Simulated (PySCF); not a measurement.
# Nuclear quadrupole coupling in `COC(=O)C(F)=C(F)F`

C₄H₃F₃O₂.
Numbering: `[CH3:1][O:2][C:3](=[O:4])[C:5]([F:6])=[C:7]([F:8])[F:9]` (hydrogens: H10, H11, H12 on C1)

Structure used (PBE0-D3(BJ)/def2-SVP), in Å, numbered top down from 1:
```
atom  x, y, z in Å
C1    -2.276    0.239   -0.187
O2    -0.931    0.183   -0.632
C3    -0.023   -0.037    0.316
O4    -0.270   -0.185    1.485
C5     1.335   -0.075   -0.261
F6     1.470    0.085   -1.573
C7     2.448   -0.259    0.470
F8     3.636   -0.286   -0.061
F9     2.480   -0.427    1.753
H10   -2.410    1.044    0.550
H11   -2.885    0.431   -1.077
H12   -2.572   -0.712    0.281
```

Field gradients from the PBE0/pcSseg-1 density (PySCF, non-relativistic), principal values in atomic units, ordered |Vxx| ≤ |Vyy| ≤ |Vzz|:

```json
{"atom": "O2", "Vxx": "-0.5470", "Vyy": "-1.1813", "Vzz": "1.7282"}
{"atom": "O4", "Vxx": "0.7221", "Vyy": "0.8296", "Vzz": "-1.5517"}
```

Task: Find the asymmetry η = (Vxx − Vyy)/Vzz and the couplings χ = eQV/h (234.96 MHz × Q in barn × V in au), with Q(17O) = −0.0256 b.

Result: 
| atom | environment | nucleus | η | χzz (MHz) | χxx (MHz) | χyy (MHz) |
| --- | --- | --- | --- | --- | --- | --- |
| O2 | ester single-bonded oxygen | 17O | 0.37 | -10.40 | 3.29 | 7.11 |
| O4 | ester carbonyl oxygen | 17O | 0.07 | 9.33 | -4.34 | -4.99 |

Task: What is Vzz at O2 in SI units (1 au = 9.71736 × 10²¹ V/m²)?

Result: 1.7282 au = 16.794 × 10²¹ V/m².

Task: What couplings would deuterons (Q(2H) = 0.00286 b) have in place of the hydrogens, at this geometry?

Result: 
```tsv
atom	bonded to	bond length (Å)	Vzz (au)	η	χzz (kHz)
H10	C1	1.100	0.2811	0.11	189
H11	C1	1.096	0.2901	0.08	195
H12	C1	1.100	0.2811	0.11	189
```

One conformer (not necessarily the lowest) at the PBE0-D3(BJ)/def2-SVP geometry, without solvent, vibrations or thermal averaging. With a basis this small, the couplings can be 20 % off.

The run behind these numbers computed NMR shieldings as well. On one thread of an Arm Neoverse V1, on a shared host, this took 19 s wall.
